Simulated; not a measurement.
Minus the highest occupied eigenvalue as an estimate of the ionisation energy, Tm20+ to Tm39+. The LB94 potential has the -1/r tail that LDA and GGA lack but no energy functional. Method: Dirac Kohn-Sham, LB94 model potential, spin-unpolarised, spherical densities, finite nucleus; open shells fill j = l - 1/2 first; Fermi nuclear charge, rms radius 5.2256 fm; computed with a radial shooting solver on a logarithmic mesh with Libxc functionals.

species      configuration   HOMO  -e(HOMO) (eV)  <r> (bohr)  IE, NIST (eV)    kind
Tm20+        [Kr] 4d10 4f3  4f5/2         523.80       0.529            530  theory
Tm21+        [Kr] 4d10 4f2  4f5/2         565.84       0.518            570  theory
Tm22+        [Kr] 4d10 4f1  4f5/2         609.07       0.508            603  theory
Tm23+            [Kr] 4d10  4d5/2         822.94       0.512            825  theory
Tm24+             [Kr] 4d9  4d5/2         866.88       0.507            866  theory
Tm25+             [Kr] 4d8  4d5/2         911.48       0.502            911  theory
Tm26+             [Kr] 4d7  4d5/2         956.73       0.497            958  theory
Tm27+             [Kr] 4d6  4d5/2         1002.6       0.492           1004  theory
Tm28+             [Kr] 4d5  4d5/2         1049.2       0.488           1050  theory
Tm29+             [Kr] 4d4  4d3/2         1109.1       0.477           1110  theory
Tm30+             [Kr] 4d3  4d3/2         1157.6       0.472           1157  theory
Tm31+             [Kr] 4d2  4d3/2         1206.6       0.468           1207  theory
Tm32+             [Kr] 4d1  4d3/2         1256.4       0.463           1255  theory
Tm33+                 [Kr]  4p3/2         1444.1       0.468           1442  theory
Tm34+    [Ar] 3d10 4s2 4p5  4p3/2         1494.1       0.465           1490  theory
Tm35+    [Ar] 3d10 4s2 4p4  4p3/2         1544.7       0.462           1542  theory
Tm36+    [Ar] 3d10 4s2 4p3  4p3/2         1595.7       0.458           1591  theory
Tm37+    [Ar] 3d10 4s2 4p2  4p1/2         1716.8       0.436           1706  theory
Tm38+    [Ar] 3d10 4s2 4p1  4p1/2         1771.1       0.433           1761  theory
Tm39+        [Ar] 3d10 4s2  4s1/2         1908.8       0.433           1889  theory

Reference values: NIST Atomic Spectra Database (exp. = measured, semi-emp. = semi-empirical, theory = theoretical value adopted there). Spin polarisation and multiplet splitting are left out.

Beside tabulated values, note that spin-unpolarised runs miss the spin-polarisation part of the exchange energy of open shells.

Time and hardware: 20 timed runs behind this took 0.07 to 0.12 s of wall time each (median 0.1 s), on one thread (processor not recorded).
